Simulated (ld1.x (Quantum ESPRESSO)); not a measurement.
Cutoff test, plutonium, TM

* Element: Pu
* Generator: ld1.x (Quantum ESPRESSO) 7.5
* Type: norm-conserving Troullier–Martins (Kleinman–Bylander form)
* Functional: PBEsol
* Relativity: scalar-relativistic
* Frozen core: [Xe] 4f14 5d10
* Valence charge: 16
* Reference configuration: 5f6 6s2 6p6 6d0 7s0 7p0 (charge +2)
* Partial waves: 6s (bound): rc 1.60 bohr; 6p (bound): rc 2.50 bohr; 6d (bound, empty): rc 3.90 bohr; 5f (bound): rc 1.45 bohr
* Local potential: all-electron potential smoothed inside 3.60 bohr (lloc = -1)
* Core correction: Bessel-smoothed model core inside 0.75 bohr

The pseudo-atom Hamiltonian at the reference potential is diagonalised in spherical Bessel functions j_l(qr) that vanish at 20 bohr, with q² up to the cutoff. All-electron valence levels (Ry): 6s -4.5922, 7s -1.0624, 6p -2.6294, 7p -0.7021, 6d -0.9623, 5f -1.1193.

Q: How do the lowest levels (Ry) of each channel move with the cutoff, and are there ghosts?

A:

```csv
cutoff (Ry),s #1,s #2,p #1,p #2,d #1,f #1,f #2,Σ f·Δε (mRy)
8,-3.7097,-0.8155,-2.6112,-0.6371,-0.9539,-0.2918,-0.1609,6838.8
12,-4.1995,-0.8260,-2.6174,-0.6384,-0.9622,-0.2919,-0.1609,5822.0
18,-4.5081,-0.8281,-2.6271,-0.6389,-0.9622,-0.2923,-0.1613,5143.6
30,-4.5400,-0.8284,-2.6292,-0.6389,-0.9623,-0.2943,-0.1630,5055.8
40,-4.5698,-0.8288,-2.6294,-0.6389,-0.9623,-0.2994,-0.1678,4963.7
50,-4.5874,-0.8290,-2.6294,-0.6389,-0.9623,-0.3880,-0.2429,4396.9
60,-4.5900,-0.8291,-2.6294,-0.6389,-0.9623,-0.7161,-0.2766,2423.0
80,-4.5907,-0.8291,-2.6294,-0.6389,-0.9623,-1.0532,-0.2823,399.2
110,-4.5921,-0.8291,-2.6294,-0.6389,-0.9623,-1.1172,-0.2828,12.4
140,-4.5922,-0.8291,-2.6294,-0.6389,-0.9623,-1.1192,-0.2829,0.6
180,-4.5922,-0.8291,-2.6294,-0.6389,-0.9623,-1.1192,-0.2829,0.3
400,-4.5922,-0.8291,-2.6294,-0.6389,-0.9623,-1.1192,-0.2829,0.0
```

Result: no extra level below or beside the all-electron valence levels (s, p, d, f tested); 10 mRy is reached at 120 Ry and 1 mRy at 140 Ry.

Its largest configuration-test error is -4648 meV.

The run behind this took 2.3 s of wall time on one thread (processor not recorded).
